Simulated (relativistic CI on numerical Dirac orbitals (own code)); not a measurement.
Radial parameters of Md77+

Method of calculation: Dirac-Coulomb-Breit CI, orbitals from a KLI potential per configuration, QED by a radiative potential, unscaled Slater integrals (own radial code, finite nucleus).

Slater integrals F^k, G^k are unscaled and averaged over j, outside the closed core [Ne]; ζ comes from projecting the Hamiltonian with its Breit term on Σ l·s of the shell.

- 3s2 3p6 3d6: F^2(3d,3d) = 877400, F^4(3d,3d) = 566640, ζ(3d) = 985420 cm⁻¹; <r>(3d) = 0.1163, <r^2>(3d) = 0.01566 (bohr units).
- 3s2 3p5 3d7: ζ(3p) = 8.4391e+06, F^2(3d,3d) = 876710, F^4(3d,3d) = 566160, F^2(3p,3d) = 765840, G^1(3p,3d) = 816840, G^3(3p,3d) = 542630, ζ(3d) = 980610 cm⁻¹; <r>(3p) = 0.1268, <r^2>(3p) = 0.01882, <r>(3d) = 0.1163, <r^2>(3d) = 0.01569 (bohr units).
- 3s2 3p4 3d8: F^2(3p,3p) = 750770, ζ(3p) = 8.4387e+06, F^2(3d,3d) = 875990, F^4(3d,3d) = 565670, F^2(3p,3d) = 765520, G^1(3p,3d) = 816900, G^3(3p,3d) = 542550, ζ(3d) = 975810 cm⁻¹; <r>(3p) = 0.1268, <r^2>(3p) = 0.01883, <r>(3d) = 0.1164, <r^2>(3d) = 0.01571 (bohr units).

(1) Give the Racah parameters of the d shell in 3s2 3p6 3d6.

Averages of the first 10 configurations, taken without configuration mixing, which lowers the lowest level and can move excited configurations by several eV; other configurations of the list can lie among them:

```
 Configuration  Parity  States  Average energy above the lowest level (eV)
   3s2 3p6 3d6    even     210                                       502.9
   3s2 3p5 3d7     odd     720                                      1732.4
   3s2 3p4 3d8    even     675                                      2974.5
    3s 3p6 3d7    even     240                                      3171.4
       3p6 3d8    even      45                                      5856.8
    3s 3p5 3d8     odd     540                                      4398.3
3s2 3p6 3d5 4s    even     504                                      4204.6
3s2 3p6 3d5 4p     odd    1512                                      4756.0
3s2 3p4 3d7 4s    even    3600                                      6649.7
3s2 3p6 3d5 4d    even    2520                                      5235.9
```

## Answers

(1) B = F²/49 − 5F⁴/441 = 11482 cm⁻¹ and C = 35F⁴/441 = 44971 cm⁻¹.

Timing: the run behind this took 1.1 s on one thread (processor not recorded).
